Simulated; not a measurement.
N+, 6 electrons, occupied as [He] 2s1 2p3 (not the ground configuration).

Calculated with a radial shooting solver on a logarithmic mesh with Libxc functionals: Dirac Kohn-Sham, HCTH/407, spin-unpolarised, spherical densities, finite nucleus; open shells fill j = l - 1/2 first; Fermi nuclear charge, rms radius 2.5582 fm.

Energy parts (eV):
| part | energy |
|---|---|
| total | -1457.112 |
| kinetic | 1452.466 |
| electron-nucleus | -3346.785 |
| Hartree | 604.917 |
| exchange-correlation | -167.711 |

Orbitals (lengths in bohr, moments of r in powers of bohr; r(max) is where P^2 peaks):
orbital,occ.,eigenvalue (eV),<r^4>,r(max)
1s1/2,2,-402.1681,0.01332,0.1485
2s1/2,1,-32.9561,6.376,0.9887
2p1/2,2,-21.0405,9.594,0.9234
2p3/2,1,-21.0169,9.624,0.9243

The highest occupied level is 2p3/2 at -21.017 eV. The electron density at the nucleus is 205.8 e/bohr^3.

Timing: the run behind this took 0.1 s of wall time on one thread (processor not recorded).
